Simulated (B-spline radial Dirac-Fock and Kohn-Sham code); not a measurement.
**Ionisation of each subshell: Cm⁷⁹⁺**

System: curium as Cm⁷⁹⁺ in the configuration [Ne] 3s2 3p5; nuclear rms radius 5.8153 fm (A = 247).

The run's input, task.json:

```json
{"items": [{
  "Z": 96,
  "q": 79,
  "cfg": [[1, 0, 2], [2, 0, 2], [2, 1, 6], [3, 0, 2], [3, 1, 5]],
  "A": 247,
  "rrms": 5.8153,
  "do": ["binding"]
}]}
```

Launch: `python xray_run.py task.json out`

Method: ΔSCF Dirac-Fock with Breit, self-energy and vacuum polarisation, finite nucleus, configuration average. Computed with a radial B-spline solver. Electron correlation is not included. Energies are counted from the vacuum level. Subshells whose hole state is unreliable or did not converge are left out.

All terms are in eV, carry their sign (relaxation lowers the binding energy) and add up to the binding energy; ⟨r⟩ is the mean radius of the orbital in the initial state.

```csv
subshell,−ε (Koopmans),relaxation,Breit,QED,binding energy,⟨r⟩ (bohr)
K (1s),136513.3,-41.24,-556.20,-299.20,135616.7,0.013
L1 (2s),31772.9,-8.76,-69.97,-52.10,31642.1,0.052
L2 (2p1/2),30967.3,-12.25,-113.25,-5.64,30836.1,0.042
M1 (3s),12551.4,-1.06,-17.14,-13.92,12519.3,0.130
"M2,3 (3p)",11376.1,-1.11,-18.38,-2.45,11354.1,0.137
```

For the deepest level, K (1s), the Breit terms make up -0.410 % of the binding energy, QED -0.221 % and orbital relaxation -0.030 %.

Going to the tabulated ground configuration of the next ion removes an electron from M2,3 (3p), computed at 11354.1 eV. NIST lists 10920 ± 140 eV as the ionisation energy of this species (theoretical), -434.12 eV from the computed value. Where a p, d or f shell is open in either ion the computed value averages over both j values and all terms, while the table refers to the lowest levels; that difference holds spin-orbit splitting (largest in heavy or highly charged ions), term energies where several electrons share open shells, and correlation, and it can reach 10 % or more.
